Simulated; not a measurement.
Energy profile

The step: BH₃O₂ ([OH][BH][OH]) + CH₄ → CH₅BO₂ ([CH3][B]([OH])[OH]) + H₂; bonds formed: B1–C6, H2–H5; bonds broken: B1–H2, H5–C6 (atoms numbered as in the saddle structure below).

B1  (0.465, 0.061, -0.312)
H2  (0.919, -1.145, -0.690)
O3  (0.109, 0.665, -1.533)
O4  (1.333, 0.652, 0.626)
H5  (0.045, -1.131, -0.094)
C6  (-0.965, -0.408, 0.633)
H7  (-0.276, 1.532, -1.390)
H8  (2.160, 0.911, 0.217)
H9  (-1.821, -0.753, 0.053)
H10  (-1.137, 0.623, 0.953)
H11  (-0.832, -1.007, 1.536)
(Å)

Electronic energies by CCSD(T) at an estimated basis limit (MP2 extrapolated from triple and quadruple zeta, plus CCSD(T) − MP2 in triple zeta), on PBE0-D4/def2-TZVP structures; CH₇BO₂, closed shell; no counterpoise correction. Computed with an electronic-structure code (basis: def2-TZVPP and def2-QZVPP); correlated methods freeze the cores. Extrapolation: Hartree–Fock as exp(−7.88 √X), correlation as X^−2.97.

(1) Give the profile in kJ/mol, counted from the separated reactants. (To be estimated.)

The T1 diagnostic stays at or below 0.013. The start structure is not quite a true minimum (one mode of 38i cm⁻¹).

## Answers

(1) Computed:
```csv
point,kJ/mol
"separated: BH₃O₂ (linked as [OH][BH][OH]; B1, H2, O3, O4, H7, H8; singlet) + CH₄ (H5, C6, H9, H10, H11; singlet)",0.0
start structure,-3.7
saddle,260.0
end structure,18.5
"separated: CH₅BO₂ (linked as [CH3][B]([OH])[OH]; B1, O3, O4, C6, H7, H8, H9, H10, H11; singlet) + H₂ (H2, H5; singlet)",21.5
```

For scale, one of the runs: CCSD(T)/def2-TZVPP, 222 basis functions, launched by `dft run in.yaml --threads 4 --pin off --events-out ev --progress --plain --max-ram 9574MiB`. The run took 72 s on 4 CPU threads of an Arm Neoverse V1 (shared host), with 3.8 GiB of host memory at its peak.
